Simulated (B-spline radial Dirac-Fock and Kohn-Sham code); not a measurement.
Magnetic form factor of the 5f shell of Np⁴⁺

System: Np⁴⁺ in the configuration 1s2 2s2 2p6 3s2 3p6 3d10 4s2 4p6 4d10 4f14 5s2 5p6 5d10 5f3 6s2 6p6.

The run's input, task.json:

```json
{"items": [{
  "Z": 93,
  "q": 4,
  "cfg": [[1, 0, 2], [2, 0, 2], [2, 1, 6], [3, 0, 2], [3, 1, 6], [3, 2, 10], [4, 0, 2], [4, 1, 6], [4, 2, 10], [4, 3, 14], [5, 0, 2], [5, 1, 6], [5, 2, 10], [5, 3, 3], [6, 0, 2], [6, 1, 6]],
  "A": 237,
  "rrms": 5.7436,
  "do": ["scatter"],
  "s": [0.0, 0.05, 0.1, 0.15, 0.2, 0.25, 0.3, 0.35, 0.4, 0.45, 0.5, 0.6, 0.7, 0.8, 0.9, 1.0, 1.1, 1.2, 1.4, 1.6, 1.8, 2.0, 2.5, 3.0, 3.5, 4.0, 5.0, 6.0],
  "pz": [0, 0.1, 0.2, 0.3, 0.4, 0.5, 0.6, 0.8, 1.0, 1.2, 1.4, 1.6, 1.8, 2.0, 2.5, 3.0, 4.0, 5.0, 7.0, 10.0, 15.0, 20.0, 30.0, 40.0, 60.0, 100.0],
  "hv_scatter": [8047.8, 20000, 30000, 50000, 100000, 200000, 500000, 1000000]
}]}
```

Command: `python xray_run.py task.json out`

Level of theory: Dirac-Fock orbitals of the configuration average with a finite nucleus; a radial atomic solver. ⟨j_K⟩ is the integral of the 5f radial density with the spherical Bessel function j_K(4πsr), s = sin θ/λ.

Hund's rules give S = 3/2, L = 6, J = 9/2 for 5f3, so g = 0.727, and the dipole approximation is F = ⟨j0⟩ + C₂⟨j2⟩ with C₂ = (2 − g)/g = 1.750.

| s (Å⁻¹) | ⟨j0⟩ | ⟨j2⟩ | ⟨j4⟩ | ⟨j6⟩ | F (dipole) | tabulated ⟨j0⟩ |
| --- | --- | --- | --- | --- | --- | --- |
| 0 | 1.0000 | 0.0000 | 0.0000 | 0.0000 | 1.0000 | 1.0002 |
| 0.05 | 0.9659 | 0.0135 | 0.0001 | 0.0000 | 0.9896 | 0.9661 |
| 0.1 | 0.8711 | 0.0499 | 0.0012 | 0.0000 | 0.9584 | 0.8712 |
| 0.15 | 0.7347 | 0.0986 | 0.0053 | 0.0002 | 0.9073 | 0.7346 |
| 0.2 | 0.5803 | 0.1475 | 0.0139 | 0.0009 | 0.8383 | 0.5800 |
| 0.25 | 0.4291 | 0.1866 | 0.0272 | 0.0028 | 0.7556 | 0.4291 |
| 0.3 | 0.2957 | 0.2108 | 0.0438 | 0.0062 | 0.6646 | 0.2961 |
| 0.35 | 0.1872 | 0.2193 | 0.0615 | 0.0115 | 0.5710 | 0.1881 |
| 0.4 | 0.1051 | 0.2142 | 0.0782 | 0.0184 | 0.4799 | 0.1059 |
| 0.45 | 0.0471 | 0.1988 | 0.0922 | 0.0263 | 0.3951 | 0.0474 |
| 0.5 | 0.0094 | 0.1770 | 0.1024 | 0.0348 | 0.3191 | 0.0088 |
| 0.6 | -0.0230 | 0.1260 | 0.1108 | 0.0505 | 0.1975 | -0.0243 |
| 0.7 | -0.0227 | 0.0785 | 0.1056 | 0.0620 | 0.1146 | -0.0226 |
| 0.8 | -0.0101 | 0.0420 | 0.0917 | 0.0678 | 0.0633 | -0.0085 |
| 0.9 | 0.0041 | 0.0175 | 0.0740 | 0.0683 | 0.0348 | 0.0053 |
| 1 | 0.0151 | 0.0034 | 0.0559 | 0.0646 | 0.0211 | 0.0145 |
| 1.1 | 0.0217 | -0.0031 | 0.0397 | 0.0580 | 0.0163 | 0.0194 |
| 1.2 | 0.0244 | -0.0047 | 0.0262 | 0.0499 | 0.0162 | 0.0216 |
| 1.4 | 0.0218 | -0.0006 | 0.0084 | 0.0330 | 0.0207 | 0.0227 |
| 1.6 | 0.0147 | 0.0054 | 0.0004 | 0.0189 | 0.0243 | – |

Radial moments of the shell: ⟨r²⟩ = 1.884, ⟨r⁴⟩ = 6.503, ⟨r⁶⟩ = 37.77 in powers of bohr. Tabulated ⟨j0⟩: the fit in Brown, International Tables for Crystallography C, 4.4.5, itself from free-ion calculations whose configuration may differ.
